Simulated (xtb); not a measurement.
Intended: C₂H₄N₃ (SMILES c1n[nH]c[nH+]1), charge +1, singlet, geometry from GFN2-xTB, atoms displaced at random by about 0.06 Å a coordinate, GFN2-xTB run with xtb 6.7.1.

Input for xtb:
```
$ xtb mol.xyz --gfn 2 --chrg 1 --uhf 0 --opt --alpb acetonne --json

# file mol.xyz
9

C     -0.72338496    -0.81647743    -0.17662571
N      0.62614936    -1.06579128    -0.11399182
N      1.04869030     0.13630576    -0.05499645
C      0.16626863     1.14954647     0.19072137
N     -0.96732937     0.45616430     0.10072323
H     -1.38383741    -1.71021712    -0.14842045
H      2.14073444     0.32984790    -0.07820599
H      0.30382120     2.30897683     0.19179407
H     -1.87493748     0.96501756     0.16935571
```

What the program printed (banner, timings and long lists left out):

```
   ID    Z sym.   atoms
    1    6 C      1, 4
    2    7 N      2, 3, 5
    3    1 H      6-9

           -------------------------------------------------
          |                Calculation Setup                |
           -------------------------------------------------

########################################################################
[ERROR] Program stopped due to fatal error
-2- Could not setup defaults
-1- solv_model_loadInternalParam: solvent: 'acetonne' is not parametrized
########################################################################
```

Problem. What went wrong, and how is it mended?

Solution. The solvent name is misspelt. The program stops before any SCF cycle: `-1- solv_model_loadInternalParam: solvent: 'acetonne' is not parametrized`. Mend: a solvent from the ALPB list, or none as in the mended run.
```diff
-$ xtb mol.xyz --gfn 2 --chrg 1 --uhf 0 --opt --alpb acetonne --json
+$ xtb mol.xyz --gfn 2 --chrg 1 --uhf 0 --opt --json
```
The mended run converges to -14.64218 Eh.
